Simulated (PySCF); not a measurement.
Symmetry of computed structures. Computed, not measured: PBE0-D3(BJ)/def2-SVP geometry optimisation, gas phase in PySCF. The symmetry is that of the one conformer found, every atom within 0.08 Å of its image; none is proved a minimum here. The geometries of the anions come from a basis without diffuse functions.

Task: Point group, rotor type and polarity of acetylene cation (`[CH]=[CH+]`) [radical]?

Result: D∞h; linear; symmetry number 2; dipole about the centre of mass forbidden by symmetry (computed 0.00 D).

Task: `[O+]#[C-]->[W](<-[C-]#[O+])(<-[C-]#[O+])(<-[C-]#[O+])(<-[C-]#[O+])<-[C-]#[O+]` (W(CO)6): symmetry, top, dipole?

Result: Oh; spherical top; symmetry number 24; 48 operations, which sort the 13 atoms into 3 sets; dipole forbidden by symmetry (computed 0.01 D).

Task: Point group, rotor type and polarity of `[Br:1][GeH2:2][Br:3]`?

Result: C2v; near-prolate asymmetric top; symmetry number 2; 4 operations, which sort the 5 atoms into 3 sets; dipole 1.76 D, along b, the twofold axis; heavy atoms equivalent by symmetry: Br1/Br3.

Task: What symmetry has `[F:1][C:2]1=[CH:3][C:4]2([CH:5]=[CH:6][CH:7]=[CH:8]2)[CH:9]=[CH:10]1`?

Result: Cs; near-prolate asymmetric top; symmetry number 1; 2 operations, which sort the 17 atoms into 13 sets; dipole 1.47 D, in the ab plane, which is the mirror; heavy atoms equivalent by symmetry: C5/C8, C6/C7.

Task: What symmetry has `[O:1]=[CH:2][CH2:3][CH2:4][Br:5]` with O1–C2–C3–C4 -1°, C2–C3–C4–Br5 180°?

Result: Cs; near-prolate asymmetric top; symmetry number 1; 2 operations, which sort the 10 atoms into 8 sets; dipole 1.86 D, in the ab plane, which is the mirror; heavy atoms equivalent by symmetry: none.

Task: What symmetry has `[CH3:1][CH2:2][CH2:3][CH2:4][CH2:5][S-:6]` (charge -1) with C1–C2–C3–C4 180°, C2–C3–C4–C5 180°, C3–C4–C5–S6 180°?

Result: Cs; near-prolate asymmetric top; symmetry number 1; 2 operations, which sort the 17 atoms into 12 sets; dipole about the centre of mass 10.83 D, in the ab plane, which is the mirror; A, B, C = 15095, 800.7, 778.7 MHz; heavy atoms equivalent by symmetry: none.

Time and hardware: 6 timed runs behind this (PBE0-D3(BJ)/def2-SVP geometry optimisation; inputs of 4 to 17 atoms) took 2.6 s to 4.9 min of wall time each (median 35 s), on one thread of various Arm Neoverse and Intel Xeon processors (where recorded). Some hosts were shared with other jobs, which can slow a run.
